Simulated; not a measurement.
`BN(C)[SiH3]` → B• + C• + 8 H• + N• + Si•  (atomization)

Calculated with an electronic-structure code (gas phase, PBE0-D4/def2-TZVP geometries, no zero-point term in ΔE). CBS: MP2 limit from def2 TZ/QZ plus the TZ coupled-cluster correction, frozen cores. This one scheme is used for every species, atoms too. DFT in def2-TZVPP. No spin–orbit coupling; open shells (•) take unrestricted orbitals. Spin–orbit coupling would lower the free atoms: a little for B, C, Si.

```tsv
level	ΔE (kJ/mol)
BLYP-D4	4215.9
ωB97M-V	4238.6
BLYP	4166.0
HF/CBS(def2)	3194.9
```

(1) What does CCSD(T)/CBS give? (Best estimate.)

Largest T1 diagnostic among the species: 0.014.

Results:

(1) The calculation gave: +4213.8 kJ/mol. The listed levels differ from it by 2.1, 24.8, -47.8, -1018.9 kJ/mol.

At CCSD(T), def2-SVP lies −212.9 kJ/mol from the extrapolated value and def2-TZVPP −98.8 kJ/mol: correlation converges slowly with the basis, and small sets miss more of it in the bonded molecule than in its fragments. In def2-TZVPP, CCSD(T) changes the Hartree–Fock value by +928.0 kJ/mol (the triples alone add +44.5 kJ/mol) and MP2 changes it by +947.1 kJ/mol; breaking electron pairs costs correlation energy, which Hartree–Fock lacks. From PBE to PBE0 (25 % exact exchange), in def2-TZVPP and without D4, ΔE moves by −35.7 kJ/mol: exact exchange takes away binding that semilocal exchange gives to molecules.

For atomizations the MP2-based limit and the directly extrapolated one differ by several kJ/mol either way, and by 10 to 25 for some Ge, Se and Sn compounds, so smaller differences from it don't rank the levels.

Wall times of runs on species here (12 atoms): BLYP-D4/def2-TZVPP single point, 3.9 s; PBE0-D4/def2-TZVPP single point, 4.9 s; B97M-V/def2-TZVPP single point, 18 s; wB97M-V/def2-TZVPP single point, 21 s; PBE0-D4/def2-TZVP vibrational analysis, 3.8 min; CCSD(T)/def2-TZVPP single point, 11 min. They ran on 2 threads (processor not recorded). The program was a development build.
